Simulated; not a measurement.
Reactions of Cl2H4OSi2 (`O[SiH](Cl)[SiH2]Cl`).

Gas-phase electronic energies from the program, PBE0-D4/def2-TZVP geometries. CCSD(T)/CBS is the MP2 limit (def2-TZVPP, def2-QZVPP) plus CCSD(T) − MP2 in def2-TZVPP, frozen cores. This one scheme is used for every species. DFT in def2-TZVPP. For Ge outer-core shells are correlated without core-valence functions, which leaves a few kJ/mol of doubt a bond. Scalar relativity is left out up to krypton. One conformer a species, not always the lowest.

| reaction | CCSD/CBS(def2) (kJ/mol) | r2SCAN-D4 (kJ/mol) | ωB97M-V (kJ/mol) | B2PLYP (kJ/mol) | CCSD(T)/CBS(def2) (kJ/mol) |
| --- | --- | --- | --- | --- | --- |
| `O[SiH](Cl)[SiH2]Cl` + `O=CO` → `O[Si](O)(Cl)[SiH2]Cl` + `C=O` | -83 | -64 | -72 | -72 | -81 |
| `O[SiH](Cl)[SiH2]Cl` → `O[Si]Cl` + `[SiH3]Cl` | 125 | 141 | 111 | 111 | 127 |
| `O[SiH](Cl)[SiH2]Cl` + `[OH][GeH3]` → `O[SiH](Cl)[O][GeH3]` + `[SiH3]Cl` | -150 | -140 | -149 | -150 | -146 |
| `O[SiH](Cl)[SiH2]Cl` → `O[SiH2][SiH](Cl)Cl` | 11 | 12 | 12 | 11 | 11 |
| `O[SiH](Cl)[SiH2]Cl` + `O[SiH2][SiH](O)F` → `O[SiH2][SiH2]Cl` + `O[Si@H](Cl)[Si@@H](O)F` | 1 | -1 | 0 | 0 | 0 |
| `O[SiH](Cl)[SiH2]Cl` + `O[SiH3]` → `O[SiH2][SiH](O)Cl` + `[SiH3]Cl` | 5 | 5 | 4 | 3 | 5 |
| `O[SiH](Cl)[SiH2]Cl` + `CC(O)(F)S` → `O[Si@@H](Cl)[Si@@H](O)Cl` + `CC(F)S` | -140 | -131 | -133 | -140 | -138 |
| `O[SiH](Cl)[SiH2]Cl` + H₂ → `O[SiH2][SiH2]Cl` + HCl | 87 | 96 | 92 | 87 | 91 |
| `O[SiH](Cl)[SiH2]Cl` + H–F → `O[SiH](Cl)[SiH2]F` + HCl | -25 | -25 | -25 | -32 | -22 |
| `O[SiH](Cl)[SiH2]Cl` + `F[SiH](Cl)[S][GeH3]` → `Cl[SiH2][S][GeH3]` + `O[Si@H](Cl)[Si@H](F)Cl` | 15 | 17 | 17 | 13 | 16 |

Largest T1 diagnostic: 0.016, for `O=CO`.

Wall-clock times of runs on species here (2 to 10 atoms): PBE0-D4/def2-TZVPP single point (24 runs), 0.05 to 7 s each on 2 to 4 threads, plus one NVIDIA H100 GPU for 2 of the runs; PBE0-D4/def2-TZVP vibrational analysis (18 runs), 0.15 s to 4.3 min each on 2 to 4 threads. They ran on various AMD EPYC, Arm Neoverse and Intel Xeon processors (where recorded). Some hosts and some GPUs were shared, so the times are rough. The program was a development build.
